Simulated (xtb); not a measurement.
xtb input (GFN2-xTB):

```bash
xtb mol.xyz --gfn 2 --sp --chrg 1 --uhf 1
```
mol.xyz:
```
2

Cs    -0.00000000    -0.00000000    -1.65715595
I      0.00000000     0.00000000     1.71969014
```

Output:

```
-----------------------------------------------------------
     |                   =====================                   |
     |                           x T B                           |
     |                   =====================                   |
     |                         S. Grimme                         |
     |          Mulliken Center for Theoretical Chemistry        |
     |                    University of Bonn                     |
      -----------------------------------------------------------

   xtb is free software: you can redistribute it and/or modify it under
   the terms of the GNU Lesser General Public License as published by
   the Free Software Foundation, either version 3 of the License, or
   (at your option) any later version.

   xtb is distributed in the hope that it will be useful,
   but WITHOUT ANY WARRANTY; without even the implied warranty of
   MERCHANTABILITY or FITNESS FOR A PARTICULAR PURPOSE.  See the
   GNU Lesser General Public License for more details.

   Cite this work as:
   * C. Bannwarth, E. Caldeweyher, S. Ehlert, A. Hansen, P. Pracht,
     J. Seibert, S. Spicher, S. Grimme, WIREs Comput. Mol. Sci., 2020, 11,
     e01493. DOI: 10.1002/wcms.1493

   for GFN2-xTB:
   * C. Bannwarth, S. Ehlert and S. Grimme., J. Chem. Theory Comput., 2019,
     15, 1652-1671. DOI: 10.1021/acs.jctc.8b01176
   for GFN1-xTB:
   * S. Grimme, C. Bannwarth, P. Shushkov, J. Chem. Theory Comput., 2017,
     13, 1989-2009. DOI: 10.1021/acs.jctc.7b00118
   for GFN0-xTB:
   * P. Pracht, E. Caldeweyher, S. Ehlert, S. Grimme, ChemRxiv, 2019, preprint.
     DOI: 10.26434/chemrxiv.8326202.v1
   for GFN-FF:
   * S. Spicher and S. Grimme, Angew. Chem. Int. Ed., 2020, 59, 15665-15673.
     DOI: 10.1002/anie.202004239

   for ALPB and GBSA implicit solvation:
   * S. Ehlert, M. Stahn, S. Spicher, S. Grimme, J. Chem. Theory Comput.,
     2021, 17, 4250-4261. DOI: 10.1021/acs.jctc.1c00471

   for ddCOSMO and CPCM-X implicit solvation:
   * M. Stahn, S. Ehlert, S. Grimme, J. Phys. Chem. A,
     2023, XX, XXXX-XXXX. DOI: 10.1021/acs.jpca.3c04382

   for DFT-D4:
   * E. Caldeweyher, C. Bannwarth and S. Grimme, J. Chem. Phys., 2017,
     147, 034112. DOI: 10.1063/1.4993215
   * E. Caldeweyher, S. Ehlert, A. Hansen, H. Neugebauer, S. Spicher,
     C. Bannwarth and S. Grimme, J. Chem. Phys., 2019, 150, 154122.
     DOI: 10.1063/1.5090222
   * E. Caldeweyher, J.-M. Mewes, S. Ehlert and S. Grimme, Phys. Chem. Chem. Phys.
     2020, 22, 8499-8512. DOI: 10.1039/D0CP00502A

   for sTDA-xTB:
   * S. Grimme and C. Bannwarth, J. Chem. Phys., 2016, 145, 054103.
     DOI: 10.1063/1.4959605

   in the mass-spec context:
   * V. Asgeirsson, C. Bauer and S. Grimme, Chem. Sci., 2017, 8, 4879.
     DOI: 10.1039/c7sc00601b
   * J. Koopman and S. Grimme, ACS Omega 2019, 4, 12, 15120-15133.
     DOI: 10.1021/acsomega.9b02011

   for metadynamics refer to:
   * S. Grimme, J. Chem. Theory Comput., 2019, 155, 2847-2862
     DOI: 10.1021/acs.jctc.9b00143

   for SPH calculations refer to:
   * S. Spicher and S. Grimme, J. Chem. Theory Comput., 2021, 17, 1701-1714
     DOI: 10.1021/acs.jctc.0c01306

   for ONIOM refer to:
   * C. Plett, A. Katbashev, S. Ehlert, S. Grimme, M. Bursch,
     Phys. Chem. Chem. Phys., 2023, 25, 17860-17868. DOI: 10.1039/D3CP02178E

   for DIPRO refer to:
   * J. Kohn, N. Gildemeister, S. Grimme, D. Fazzi, A. Hansen,
     J. Chem. Phys., 2023, just accepted.

   for PTB refer to:
   * S. Grimme, M. Mueller, A. Hansen, J. Chem. Phys., 2023, 158, 124111.
     DOI: 10.1063/5.0137838

   with help from (in alphabetical order)
   P. Atkinson, C. Bannwarth, F. Bohle, G. Brandenburg, E. Caldeweyher
   M. Checinski, S. Dohm, S. Ehlert, S. Ehrlich, I. Gerasimov, C. Hölzer
   A. Katbashev, J. Kohn, J. Koopman, C. Lavigne, S. Lehtola, F. März, M. Müller,
   F. Musil, H. Neugebauer, J. Pisarek, C. Plett, P. Pracht, F. Pultar,
   J. Seibert, P. Shushkov, S. Spicher, M. Stahn, M. Steiner, T. Strunk,
   J. Stückrath, T. Rose, and J. Unsleber

   ID    Z sym.   atoms
    1   55 Cs     1
    2   53 I      2

           -------------------------------------------------
          |                Calculation Setup                |
           -------------------------------------------------

           -------------------------------------------------
          |                 G F N 2 - x T B                 |
           -------------------------------------------------

        Reference                      10.1021/acs.jctc.8b01176
      * Hamiltonian:
        H0-scaling (s, p, d)           1.850000    2.230000    2.230000
        zeta-weighting                 0.500000
      * Dispersion:
        s8                             2.700000
        a1                             0.520000
        a2                             5.000000
        s9                             5.000000
      * Repulsion:
        kExp                           1.500000    1.000000
        rExp                           1.000000
      * Coulomb:
        alpha                          2.000000
        third order                    shell-resolved
        anisotropic                    true
        a3                             3.000000
        a5                             4.000000
        cn-shift                       1.200000
        cn-exp                         4.000000
        max-rad                        5.000000

          ...................................................
          :                      SETUP                      :
          :.................................................:
          :  # basis functions                  14          :
          :  # atomic orbitals                  13          :
          :  # shells                            5          :
          :  # electrons                         7          :
          :  max. iterations                   250          :
          :  Hamiltonian                  GFN2-xTB          :
          :  restarted?                      false          :
          :  GBSA solvation                  false          :
          :  PC potential                    false          :
          :  electronic temp.          300.0000000     K    :
          :  accuracy                    1.0000000          :
          :  -> integral cutoff          0.2500000E+02      :
          :  -> integral neglect         0.1000000E-07      :
          :  -> SCF convergence          0.1000000E-05 Eh   :
          :  -> wf. convergence          0.1000000E-03 e    :
          :  Broyden damping             0.4000000          :
          :  net charge                          1          :
          :  unpaired electrons                  1          :
          ...................................................

 iter      E             dE          RMSdq      gap      omega  full diag
   1     -3.2784508 -0.327845E+01  0.290E+01    1.22       0.0  T
   2     -3.5871960 -0.308745E+00  0.222E+01    8.51       1.0  T
   3     -3.5952270 -0.803101E-02  0.128E+01    6.85       1.0  T
   4     -3.5966306 -0.140356E-02  0.115E+01    6.57       1.0  T
   5     -3.6078984 -0.112678E-01  0.168E+00    3.85       1.0  T
   6     -3.6051388  0.275960E-02  0.221E+00    3.41       1.0  T
   7     -3.6052455 -0.106730E-03  0.267E+00    4.89       1.0  T
   8     -3.6063188 -0.107330E-02  0.153E+00    4.70       1.0  T
   9     -3.6077058 -0.138702E-02  0.100E+00    4.28       1.0  T
  10     -3.6079433 -0.237426E-03  0.960E-01    4.15       1.0  T
  11     -3.6080243 -0.809925E-04  0.688E-01    4.06       1.0  T
  12     -3.6080320 -0.773839E-05  0.314E-01    4.04       1.0  T
  13     -3.6080335 -0.154692E-05  0.661E-02    4.03       1.1  T
  14     -3.6080341 -0.583540E-06  0.878E-03    4.02       8.1  T
  15     -3.6080341 -0.821817E-08  0.655E-03    4.02      10.8  T
  16     -3.6080341 -0.878035E-08  0.663E-04    4.02     106.7  T
  17     -3.6080341 -0.647211E-10  0.555E-05    4.02    1273.0  T

   *** convergence criteria satisfied after 17 iterations ***

         #    Occupation            Energy/Eh            Energy/eV
      -------------------------------------------------------------
         1        2.0000           -0.9504843             -25.8640
         2        1.9709           -0.6357637             -17.3000
         3        1.5146           -0.6324871             -17.2108
         4        1.5146           -0.6324871             -17.2108 (HOMO)
         5                         -0.4847069             -13.1895 (LUMO)
         6                         -0.2811876              -7.6515
         7                         -0.2811876              -7.6515
         8                         -0.2198548              -5.9826
         9                         -0.2198548              -5.9826
       ...                                ...                  ...
        13                         -0.0748810              -2.0376
      -------------------------------------------------------------
                  HL-Gap            0.1477801 Eh            4.0213 eV
             Fermi-level           -0.5955144 Eh          -16.2048 eV

 SCC (total)                   0 d,  0 h,  0 min,  0.004 sec
 SCC setup                      ...        0 min,  0.000 sec (  4.500%)
 Dispersion                     ...        0 min,  0.000 sec (  2.006%)
 classical contributions        ...        0 min,  0.000 sec (  0.939%)
 integral evaluation            ...        0 min,  0.000 sec ( 12.222%)
 iterations                     ...        0 min,  0.003 sec ( 63.999%)
 molecular gradient             ...        0 min,  0.000 sec ( 11.693%)
 printout                       ...        0 min,  0.000 sec (  3.983%)

         :::::::::::::::::::::::::::::::::::::::::::::::::::::
         ::                     SUMMARY                     ::
         :::::::::::::::::::::::::::::::::::::::::::::::::::::
         :: total energy              -3.605399716964 Eh    ::
         :: gradient norm              0.014016319714 Eh/a0 ::
         :: HOMO-LUMO gap              4.021301842509 eV    ::
         ::.................................................::
         :: SCC energy                -3.608034145060 Eh    ::
         :: -> isotropic ES            0.153650558355 Eh    ::
         :: -> anisotropic ES         -0.001332556695 Eh    ::
         :: -> anisotropic XC          0.000735017358 Eh    ::
         :: -> dispersion             -0.000549080344 Eh    ::
         :: repulsion energy           0.002634428096 Eh    ::
         :: add. restraining           0.000000000000 Eh    ::
         :: total charge               1.000000000221 e     ::
         :::::::::::::::::::::::::::::::::::::::::::::::::::::

           -------------------------------------------------
          |                Property Printout                |
           -------------------------------------------------

    * Orbital Energies and Occupations

         #    Occupation            Energy/Eh            Energy/eV
      -------------------------------------------------------------
         1        2.0000           -0.9504843             -25.8640
         2        1.9709           -0.6357637             -17.3000
         3        1.5146           -0.6324871             -17.2108
         4        1.5146           -0.6324871             -17.2108 (HOMO)
         5                         -0.4847069             -13.1895 (LUMO)
         6                         -0.2811876              -7.6515
         7                         -0.2811876              -7.6515
         8                         -0.2198548              -5.9826
         9                         -0.2198548              -5.9826
        10                         -0.2147920              -5.8448
        11                         -0.2147920              -5.8448
        12                         -0.2146899              -5.8420
Note: The following floating-point exceptions are signalling: IEEE_UNDERFLOW_FLAG IEEE_DENORMAL
normal termination of xtb
        13                         -0.0748810              -2.0376
      -------------------------------------------------------------
                  HL-Gap            0.1477801 Eh            4.0213 eV
             Fermi-level           -0.5955144 Eh          -16.2048 eV

     #   Z          covCN         q      C6AA      α(0)
     1  55 Cs       0.729     0.807   490.748    71.810
     2  53 I        0.729     0.193   357.224    32.630

 Mol. C6AA /au·bohr⁶  :       1611.348930
 Mol. C8AA /au·bohr⁸  :     351336.138621
 Mol. α(0) /au        :        104.440026

Wiberg/Mayer (AO) data.
largest (>0.10) Wiberg bond orders for each atom

 ---------------------------------------------------------------------------
     #   Z sym  total        # sym  WBO       # sym  WBO       # sym  WBO
 ---------------------------------------------------------------------------
     1  55 Cs   0.348 --     2 I    0.348
     2  53 I    0.348 --     1 Cs   0.348
 ---------------------------------------------------------------------------

Topologies differ in total number of bonds
Writing topology from bond orders to xtbtopo.mol

molecular dipole:
                 x           y           z       tot (Debye)
 q only:        0.000       0.000      -1.898
   full:       -0.000      -0.000      -2.228       5.663
molecular quadrupole (traceless):
                xx          xy          yy          xz          yz          zz
 q only:       -4.976       0.000      -4.976       0.000       0.000       9.953
  q+dip:       -5.907       0.000      -5.907      -0.000      -0.000      11.815
   full:       -4.920       0.000      -4.920       0.000      -0.000       9.840

           -------------------------------------------------
          | TOTAL ENERGY               -3.605399716964 Eh   |
          | GRADIENT NORM               0.014016319714 Eh/α |
          | HOMO-LUMO GAP               4.021301842509 eV   |
           -------------------------------------------------

------------------------------------------------------------------------
------------------------------------------------------------------------
 total:
 SCF:
```
